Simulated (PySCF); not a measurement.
An equivalent PySCF input for Lr⁸⁹⁺ (lawrencium, charge +89), [Ne] 3s2 3p2, high-spin 3P determinant, with scalar relativity by spin-free X2C-1e:

```python
from pyscf import gto, scf, dft, mp, cc
mol = gto.M(atom="Lr 0 0 0", charge=89, spin=2, symmetry="D2h",
            basis=gto.etbs([(0, 16, 36, 2.5), (1, 13, 46, 2.5), (2, 4, 170, 2.7), (3, 4, 260, 2.7)]),
            nucmod="G")
mf = scf.UHF(mol).sfx2c1e()
mf.irrep_nelec = {'Ag': (3, 3), 'B1u': (2, 1), 'B2u': (2, 1), 'B3u': (1, 1)}
mf.kernel()
```

It reaches the same state as the run whose output follows, and the same energy. The run itself started from symmetry-adapted Hartree-Fock orbitals and held the occupation by maximum overlap, so the iterations belong to that start.

```
SCF conv_tol = 1e-09
number electrons alpha = 8  beta = 6
cycle= 1 E= -25928.6300520047  delta_E= -0.00617  |g|= 0.0572  |ddm|= 0.0124
cycle= 2 E= -25928.6300756269  delta_E= -2.36e-05  |g|= 0.00397  |ddm|= 0.000756
cycle= 3 E= -25928.6300757391  delta_E= -1.12e-07  |g|= 1.62e-05  |ddm|= 5.48e-05
cycle= 4 E= -25928.6300757391  delta_E= -7.28e-12  |g|= 2.46e-07  |ddm|= 8.82e-08
converged SCF energy = -25928.6300757391  <S^2> = 2.0000865  2S+1 = 3.0000577
```

Spin-orbit coupling is strong in this species (close to jj coupling), so the high-spin LS determinant is a model state, not a physical level.
